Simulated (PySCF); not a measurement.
# Ionisation energy of Db⁷⁴⁺ by level of theory

Db⁷⁴⁺ [Ar] 3d10 4s2 4p1 [4p1/2^1, M_J = 1/2] → Db⁷⁵⁺ [Ar] 3d10 4s2, as a difference of total energies. Computed with PySCF 2.14 in an even-tempered Gaussian basis (15 s from 16 bohr⁻², ratio 2.8; 14 p from 21 bohr⁻², ratio 2.8; 8 d from 37 bohr⁻², ratio 2.8; 4 f from 82 bohr⁻², ratio 3), with the two-component X2C-1e Hamiltonian. Correlated levels: [Ne] frozen; the 66 highest virtual spinors dropped. "Screened" scales the spin-orbit matrix elements by Boettger's factors to mimic the two-electron term; Breit and QED terms are absent.

| method | ionisation energy (eV) |
| --- | --- |
| GHF (spin-free) | 5877.7 |
| GMP2 (spin-free) | 5878.6 |
| GHF (screened spin-orbit) | 6367.4 |
| GMP2 (screened spin-orbit) | 6367.9 |

Breit and QED terms and the two-electron picture change are absent.

The spin-free rows lack the spin-orbit shift.

For comparison: 6380 ± 90 eV (theoretical estimate listed by NIST; NIST Atomic Spectra Database, ionization energies).
